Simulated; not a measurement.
At XXXVIII, configuration [Kr] 4d10 4f2.

Method: scalar-relativistic Kohn-Sham, LDA (Slater exchange, VWN5 correlation), spin-polarised, spherical densities, finite nucleus; open shells are filled with parallel spins first (spin-orbit coupling, left out, can overturn this in heavy ions); Fermi nuclear charge, rms radius 5.5391 fm; computed with a radial shooting solver on a logarithmic mesh with Libxc functionals.

Energy parts (Ry):
total: -44146.5683
kinetic: 50599.9133
electron-nucleus: -105208.4668
Hartree: 11137.9818
exchange-correlation: -675.9966

Orbitals (lengths in bohr, moments of r in powers of bohr; r(90%) holds 90 % of the orbital's charge):
| orbital | occ. | eigenvalue (Ry) | r(90%) | <1/r> |
|---|---|---|---|---|
| 1s down | 1 | -7148.997 | 0.0281 | 107.1 |
| 1s up | 1 | -7148.996 | 0.0281 | 107.1 |
| 2s up | 1 | -1385.777 | 0.100 | 25.19 |
| 2s down | 1 | -1385.763 | 0.100 | 25.19 |
| 2p up | 3 | -1195.850 | 0.0961 | 21.85 |
| 2p down | 3 | -1195.839 | 0.0961 | 21.85 |
| 3s up | 1 | -420.0771 | 0.242 | 9.371 |
| 3s down | 1 | -419.8473 | 0.242 | 9.375 |
| 3p up | 3 | -366.0418 | 0.250 | 8.416 |
| 3p down | 3 | -365.8068 | 0.250 | 8.420 |
| 3d up | 5 | -313.6721 | 0.235 | 7.869 |
| 3d down | 5 | -313.4878 | 0.234 | 7.872 |
| 4s up | 1 | -172.2694 | 0.489 | 4.316 |
| 4s down | 1 | -171.9593 | 0.490 | 4.312 |
| 4p up | 3 | -153.2296 | 0.517 | 3.927 |
| 4p down | 3 | -152.9379 | 0.518 | 3.924 |
| 4d up | 5 | -132.8843 | 0.532 | 3.638 |
| 4d down | 5 | -132.5945 | 0.533 | 3.634 |
| 4f up | 2 | -112.4434 | 0.513 | 3.384 |
| 4f down | 0 | -112.1065 | 0.513 | 3.381 |

The highest occupied level is 4f up at -1529.9 eV. The density falls to 0.001 e/bohr^3 at r = 1.04 bohr.

The calculation behind this needed 0.2 s of wall time on one thread (processor not recorded).
